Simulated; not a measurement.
Species: neutral roentgenium. Configuration: [Rn] 5f14 6d10 7s1 (a chosen configuration; the ground configuration is not known).

Calculated with a radial shooting solver on a logarithmic mesh with Libxc functionals: scalar-relativistic Kohn-Sham, exchange-only LDA, spin-polarised, spherical densities, finite nucleus; open shells are filled with parallel spins first (spin-orbit coupling, left out, can overturn this in heavy ions); Fermi nuclear charge, rms radius 6.05 fm (estimated from 0.836 A^(1/3) + 0.57 fm).

Energy parts (hartree):
part                    energy
total              -45747.3222
kinetic             60044.3486
electron-nucleus  -121519.5062
Hartree             16365.1553
exchange             -637.3199

Orbitals (lengths in bohr, moments of r in powers of bohr; <r^-3> diverges for s and p1/2):
\begin{tabular}{lrrr}
orbital & occ. & eigenvalue (hartree) & <r^-3> \\ \hline
1s up & 1 & -6884.703 & - \\
1s down & 1 & -6884.702 & - \\
2s up & 1 & -1394.912 & - \\
2s down & 1 & -1394.911 & - \\
2p up & 3 & -1055.610 & 111100 \\
2p down & 3 & -1055.610 & 111100 \\
3s up & 1 & -372.5772 & - \\
3s down & 1 & -372.5769 & - \\
3p up & 3 & -281.9380 & 29110 \\
3p down & 3 & -281.9378 & 29110 \\
3d up & 5 & -225.6907 & 2591 \\
3d down & 5 & -225.6905 & 2591 \\
4s up & 1 & -105.5233 & - \\
4s down & 1 & -105.5230 & - \\
4p up & 3 & -76.18114 & 8411 \\
4p down & 3 & -76.18079 & 8411 \\
4d up & 5 & -54.78982 & 705.1 \\
4d down & 5 & -54.78946 & 705.1 \\
4f up & 7 & -34.75742 & 165.4 \\
4f down & 7 & -34.75709 & 165.4 \\
5s up & 1 & -26.87704 & - \\
5s down & 1 & -26.87659 & - \\
5p up & 3 & -17.11110 & 2395 \\
5p down & 3 & -17.11049 & 2395 \\
5d up & 5 & -9.36003 & 176.1 \\
5d down & 5 & -9.35920 & 176.1 \\
5f up & 7 & -2.27176 & 29.30 \\
5f down & 7 & -2.27070 & 29.31 \\
6s up & 1 & -4.59171 & - \\
6s down & 1 & -4.59058 & - \\
6p up & 3 & -2.02674 & 459.7 \\
6p down & 3 & -2.02317 & 461.1 \\
6d up & 5 & -0.20495 & 16.46 \\
6d down & 5 & -0.18854 & 16.93 \\
7s up & 1 & -0.28769 & - \\
7s down & 0 & -0.26069 & - \\
\end{tabular}

The highest occupied level is 6d down at -5.130 eV. The configuration is held as typed, so some empty levels lie below it. Spin moment in Bohr magnetons: 1. Summed over all electrons, <r^2> = 79.33 bohr^2, which gives a Langevin (diamagnetic) susceptibility term of -62.8 x 10^-6 cm^3/mol.

Cost: the calculation behind this needed 0.41 s of wall time on one thread of Intel Xeon Platinum 8375C. The host was shared with other jobs.
